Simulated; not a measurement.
`F[SiH2]O[SiH2]F` + H₂Te → `F[SiH2][TeH]` + `O[SiH2]F` at 700 K and 1 bar (ligand exchange at the Si–O bond).

Calculated with an electronic-structure code (gas phase, PBE0-D4/def2-TZVP geometries, no zero-point term in ΔE). CCSD(T)/CBS adds triple-zeta CCSD(T) − MP2 to the extrapolated MP2 energy (def2 sets, frozen cores). Elements past krypton have def2 core potentials. For Te outer-core shells are correlated without core-valence functions, which leaves a few kJ/mol of doubt a bond. Each species was taken in one conformer, which may not be the lowest.

| species | CCSD(T)/CBS energy (Eh) | H − E (kJ/mol) | S (J/(mol·K)) |
| --- | --- | --- | --- |
| `F[SiH2]O[SiH2]F` | -855.55265 | 195.7 | 475.9 |
| H₂Te | -268.91024 | 57.2 | 261.6 |
| `F[SiH2][TeH]` | -658.47489 | 123.7 | 393.1 |
| `O[SiH2]F` | -465.96250 | 137.3 | 346.2 |

H − E and S are ideal-gas, rigid-rotor, harmonic terms from PBE0-D4/def2-TZVP, for one conformer and one mirror image of each species. 1 Eh = 2625.50 kJ/mol, R = 8.31446 J/(mol·K).

Question: By hand: ΔE, ΔH, ΔS and ΔG.

Answer: ΔE = (-658.47489) + (-465.96250) − (-855.55265) − (-268.91024) = 0.02550 Eh = 67.0 kJ/mol. Δ(H − E) = 123.7 + 137.3 − 195.7 − 57.2 = 8.1, so ΔH = 75.1 kJ/mol. ΔS = 393.1 + 346.2 − 475.9 − 261.6 = 1.8 J/(mol·K). ΔG = 75.1 − 700 × (1.8)/1000 = 73.8 kJ/mol.

Question: By hand: the equilibrium constant, and the temperature at which ΔG would vanish if ΔH and ΔS stayed fixed.

Answer: log₁₀ K = −ΔG/(RT ln 10) = -5.5. ΔG = 0 at ΔH/ΔS = 41722 K, far beyond where these terms or the molecules hold.

The number of gas molecules stays the same, so ΔS is small and ΔH decides. A doubt of 5 kJ/mol in ΔE shifts log₁₀ K by 0.4 here. Other conformers and mirror images would add mixing entropy, several J/(mol·K) or more a flexible species. Modes under 60 cm⁻¹, often nearly free rotors, make the harmonic entropy too high. These are equilibria of isolated gas molecules and say nothing of rates. Largest T1 diagnostic: 0.012 (customary marks: 0.02 for closed shells, 0.045 for open ones).

Wall-clock times of runs on species here (3 to 9 atoms): PBE0-D4/def2-TZVP relaxation (4 runs), 1.4 to 38 s each; PBE0-D4/def2-TZVP vibrational analysis (4 runs), 1.5 s to 2.6 min each. They ran on 2 to 4 threads of Arm Neoverse V2 (where recorded). Some hosts were shared, and the program was a development build.
